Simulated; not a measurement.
BBr2, charge +1, singlet, at a GFN2-xTB geometry (a state made from the parent by changing its charge). Base run: PBE/6-31G.

The program was given this input:
Input:
```yaml
crystal:
  periodic: [false, false, false]
  atoms:
    - {symbol: Br, position_ang: [-0.00000000, -0.00000000, -1.74081997]}
    - {symbol: B, position_ang: [0.00000000, 0.00000000, 0.00000000]}
    - {symbol: Br, position_ang: [0.00000000, 0.00000000, 1.74081997]}
basis:
  gaussian:
    orbitals: 6-31G
hamiltonian:
  xc: pbe
total_charge: 1
```

The bond that is stretched is that between atoms 3 and 2. A test that says stable can miss a lower solution.

Variants of this job, named by their change:

```csv
change,ΔE vs base (mEh),<S^2>,stability test says
base,0.000,0.000,minimum (restricted orbitals)
spin_polarized = on; lower_state_search = off,0.000,0.000,undecided (no full test)
spin_polarized = on; lower_state_search = standard,0.000,0.000,minimum
bond × 1.25,40.087,0.000,minimum (restricted orbitals)
spin_polarized = on; lower_state_search = off; bond × 1.25,40.087,0.000,undecided (no full test)
spin_polarized = on; lower_state_search = standard; bond × 1.25,40.087,0.000,minimum
bond × 1.5,109.6,0.000,minimum (restricted orbitals)
spin_polarized = on; lower_state_search = off; bond × 1.5,109.6,0.000,undecided (no full test)
spin_polarized = on; lower_state_search = standard; bond × 1.5,109.6,0.000,minimum
bond × 1.8,167.1,0.000,minimum (restricted orbitals)
spin_polarized = on; lower_state_search = off; bond × 1.8,167.1,0.000,undecided (no full test)
spin_polarized = on; lower_state_search = standard; bond × 1.8,162.0,0.542,minimum
bond × 2.2,203.6,0.000,minimum (restricted orbitals)
spin_polarized = on; lower_state_search = off; bond × 2.2,179.3,1.008,undecided (no full test)
spin_polarized = on; lower_state_search = standard; bond × 2.2,179.3,1.008,minimum
bond × 3.0,219.3,0.000,minimum (restricted orbitals)
spin_polarized = on; lower_state_search = off; bond × 3.0,184.3,1.008,undecided (no full test)
spin_polarized = on; lower_state_search = standard; bond × 3.0,184.3,1.008,minimum
```

Where a bond breaks into two radicals, a solution with restricted orbitals usually stops being the lowest and lies too high; an unrestricted one lies lower at the price of spin contamination, which <S^2> shows.
